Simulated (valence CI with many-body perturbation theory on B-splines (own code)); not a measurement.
Results of a calculation; reference values are marked as such.
# Fl¹⁰⁷⁺: magnetic and hyperfine properties of the levels

Level of theory: configuration interaction combined with many-body perturbation theory (CI+MBPT): five valence electrons over a frozen Dirac-Fock core [He], radial functions for each j: 11 s, 11 p, 10 d, 8 f, 5 g, 2 h, with the one-electron correlation potential Σ1, the two-electron term Σ2, the three-electron term Σ3, Breit, model QED; selected CI, second order for the rest, scaled by the run's own slope (own B-spline code, finite nucleus).

No measured spectrum was set against this ion. As an estimate, large intervals hold to a few tenths of a per cent, small ones and those within an open d or f shell to about a per cent. Among the levels kept, up to 5100 cm⁻¹ of a level comes from second order outside the variational space, and about a tenth of that is noise between levels of different J, which matters for small intervals. The start configuration was taken from a lighter ion of the sequence.

A/g_I is the dipole constant over the nuclear g factor μ/I (μ in nuclear magnetons, uniformly magnetised nucleus), B/Q the quadrupole constant per barn. Both hold the static response of the core; the bare values leave it out. Large factors of s and p1/2 electrons are usually good to 5 to 10 %; those of open d and f shells near neutrality can be off by tens of per cent, and small factors of p3/2, d and f electrons come from cancelling terms and can be off by a factor of two or in sign, in half-filled shells by more. B is blank for J = 1/2, where it vanishes, and for nearly pure S terms. Energies count from the lowest level.

Levels are named by their leading jj configuration (3d3/2^4 stands for four electrons in 3d with j = 3/2), which in mixed levels can hold well under half, so a name can repeat and another be missing. Letters in brackets count levels of one name in rising energy.

```
                             Level  E (× 10³ cm⁻¹)      g  A/g_I (MHz)  A/g_I bare  B/Q (MHz/b)  B/Q bare
        (2s^2 2p1/2^2 2p3/2) J=3/2            0.00  1.247      3530000     3590000      7790000   7800000
        (2s^2 2p1/2 2p3/2^2) J=3/2           99445  1.390    -2.14e+07   -2.13e+07       162000    162000
        (2s^2 2p1/2 2p3/2^2) J=5/2           99522  1.099     2.85e+07    2.85e+07        -4960     -4970
        (2s^2 2p1/2 2p3/2^2) J=1/2          100490  0.516     1.28e+08    1.28e+08                       
        (2s 2p1/2^2 2p3/2^2) J=5/2          104280  1.370     6.21e+07    6.17e+07       381000    382000
        (2s 2p1/2^2 2p3/2^2) J=1/2          105970  1.867     2.97e+08    2.94e+08                       
        (2s 2p1/2^2 2p3/2^2) J=3/2          106000  1.122    -5.52e+07   -5.45e+07      -322000   -322000
           (2s^2 2p1/2^2 3s) J=1/2          157370  1.946     8.51e+07    8.45e+07                       
        (2s^2 2p1/2^2 3p1/2) J=1/2          158860  0.605     3.95e+07    3.94e+07                       
        (2s^2 2p1/2^2 3p3/2) J=3/2          188230  1.295      1140000     1170000      2640000   2640000
        (2s^2 2p1/2^2 3d3/2) J=3/2          189420  0.759       634000      635000       494000    496000
        (2s^2 2p1/2^2 3d5/2) J=5/2          195150  1.165       199000      199000       442000    444000
              (2s^2 2p3/2^3) J=3/2          200680  1.242      3590000     3650000     -8020000  -8030000
      (2s 2p1/2 2p3/2^3) J=3/2 [a]          204510  1.552     5.94e+07    5.88e+07     -6030000  -6040000
          (2s 2p1/2 2p3/2^3) J=5/2          204770  1.219     8.76e+07    8.70e+07     -8290000  -8300000
      (2s 2p1/2 2p3/2^3) J=3/2 [b]          206040  0.921      3610000     4030000     -3150000  -3150000
          (2s 2p1/2 2p3/2^3) J=1/2          206080  1.289    -1.37e+08   -1.35e+08                       
           (2p1/2^2 2p3/2^3) J=3/2          211480  1.245      3380000     3560000     -7870000  -7880000
           (2s^2 2p1/2^2 4s) J=1/2          242680  1.972     3.40e+07    3.38e+07                       
        (2s^2 2p1/2^2 4p1/2) J=1/2          243230  0.633     1.61e+07    1.61e+07                       
        (2s^2 2p1/2^2 4p3/2) J=3/2          255290  1.312       522000      535000      1180000   1180000
        (2s^2 2p1/2^2 4d3/2) J=3/2          255770  0.777       282000      282000       235000    236000
   (2s^2 2p1/2 2p3/2 3s) J=3/2 [a]          257300  1.608      4560000     4460000      5230000   5240000
       (2s^2 2p1/2 2p3/2 3s) J=5/2          257360  1.239     4.50e+07    4.48e+07      7800000   7810000
       (2s^2 2p1/2 2p3/2 3s) J=1/2          257450  1.252    -6.55e+07   -6.51e+07                       
   (2s^2 2p1/2 2p3/2 3s) J=3/2 [b]          257510  0.877     3.03e+07    3.04e+07      4290000   4300000
        (2s^2 2p1/2^2 4d5/2) J=5/2          258220  1.180       183000      183000       214000    215000
        (2s^2 2p1/2^2 4f5/2) J=5/2          258380  0.838       610000      610000       183000    183000
    (2s^2 2p1/2 2p3/2 3p1/2) J=1/2          258680  1.696    -5.02e+07   -5.00e+07                       
(2s^2 2p1/2 2p3/2 3p1/2) J=3/2 [a]          258690  1.063     2.34e+07    2.34e+07      1520000   1530000
    (2s^2 2p1/2 2p3/2 3p1/2) J=5/2          258710  0.971     3.53e+07    3.53e+07      7650000   7660000
        (2s^2 2p1/2^2 4f7/2) J=7/2          259480  1.123        33500       33500        65000     65300
(2s^2 2p1/2 2p3/2 3p1/2) J=3/2 [b]          259760  1.244      5790000     5850000      7880000   7890000
       (2s 2p1/2^2 2p3/2 3s) J=5/2          261590  1.511     7.87e+07    7.80e+07      7870000   7880000
   (2s 2p1/2^2 2p3/2 3s) J=3/2 [a]          262130  1.343     8.78e+07    8.71e+07      3850000   3850000
       (2s 2p1/2^2 2p3/2 3s) J=1/2          263120  0.800    -1.22e+08   -1.20e+08                       
    (2s 2p1/2^2 2p3/2 3p1/2) J=5/2          263140  1.244     6.95e+07    6.90e+07      7800000   7810000
(2s 2p1/2^2 2p3/2 3p1/2) J=3/2 [a]          263220  1.566     8.62e+07    8.55e+07      5340000   5350000
   (2s 2p1/2^2 2p3/2 3s) J=3/2 [b]          263370  1.324    -3.13e+07   -3.08e+07      5850000   5850000
    (2s 2p1/2^2 2p3/2 3p1/2) J=1/2          264560  1.244    -1.07e+08   -1.05e+08
```

Timing: a run of the calculation behind this took 74 s of wall time on one thread of Arm Neoverse V1. The host was shared, so the time is rough.
